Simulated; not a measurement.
Results at the PBE0-D4/def2-TZVP geometry: vertical ionisation energy (CCSD(T)/CBS(def2)) 10.08 eV; LUMO energy (B3LYP/def2-TZVPP) -0.02 eV; HOMO–LUMO gap (ωB97M-V/def2-TZVPP) 12.41 eV.

Each molecule was computed in one conformer, which needn't be the lowest.

Task: Which molecule gave them?
A. `O=S(=O)(OCCO)C(F)(F)F`
B. `CCCOC(=O)OC`
C. `C1COCOCCO1`
D. `COCCOC(C)=O`

Result: D. The others give `CCCOC(=O)OC`: 11.00, 0.81, 13.38; `O=S(=O)(OCCO)C(F)(F)F`: 11.53, 0.28, 13.39; `C1COCOCCO1`: 9.73, 1.24, 12.67.

B3LYP here is the variant with VWN-RPA as its local correlation; programs differ in this.

Wall time of a run on species here: PBE0-D4/def2-TZVP vibrational analysis, 5.4 min. It ran on one NVIDIA H100 GPU, with 4 threads (processor not recorded). Shared GPU; development build.
